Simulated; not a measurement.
Reactions of C3H8ClNOSi, SMILES `C=C[Si](N)(Cl)OC`.

Program: an electronic-structure code. Geometries: PBE0-D4/def2-TZVP. ΔE: electronic, gas phase. CBS: MP2 limit from def2 TZ/QZ plus the TZ coupled-cluster correction, frozen cores. This one scheme is used for every species. Double bonds are as drawn, so ΔE can hold a change between cis and trans. Elements past krypton have def2 core potentials. For Br, Sn outer-core shells are correlated without core-valence functions, which leaves a few kJ/mol of doubt a bond. Scalar relativity is left out up to krypton. Each species was taken in one conformer, which may not be the lowest.

Task: Order these by ΔE at CCSD(T)/CBS, lowest first. (Best estimate.)
A. `C=C[Si](N)(Cl)OC` + `F/C=C/[SiH3]` → `CO[Si](N)([SiH3])Cl` + `C=C/C=C\F`
B. `C=C[Si](N)(Cl)OC` + `O[Si](O)([SiH3])Br` → `CO[Si](O)([SiH3])Br` + `C=C[Si](N)(O)Cl`
C. `C=C[Si](N)(Cl)OC` + `C#CCO` → `C#CCOC=C` + `CO[SiH](N)Cl`
D. `C=C[Si](N)(Cl)OC` + `[SH][SnH]([Cl])[Cl]` → `C[S][SnH]([Cl])[Cl]` + `C=C[Si](N)(O)Cl`

Result: D (-48.3 kJ/mol), B (+0.1 kJ/mol), A (+28.1 kJ/mol), C (+60.1 kJ/mol).

Largest T1 diagnostic: 0.013, for `C#CCOC=C`.

Wall-clock times of runs on species here: PBE0-D4/def2-TZVP vibrational analysis (6 runs), 42 s to 2.8 min each. They ran on 2 to 4 threads of various AMD EPYC, Arm Neoverse and Intel Xeon processors (where recorded), plus one NVIDIA H100 GPU for one of the runs. Some shared hosts and GPUs; development build.
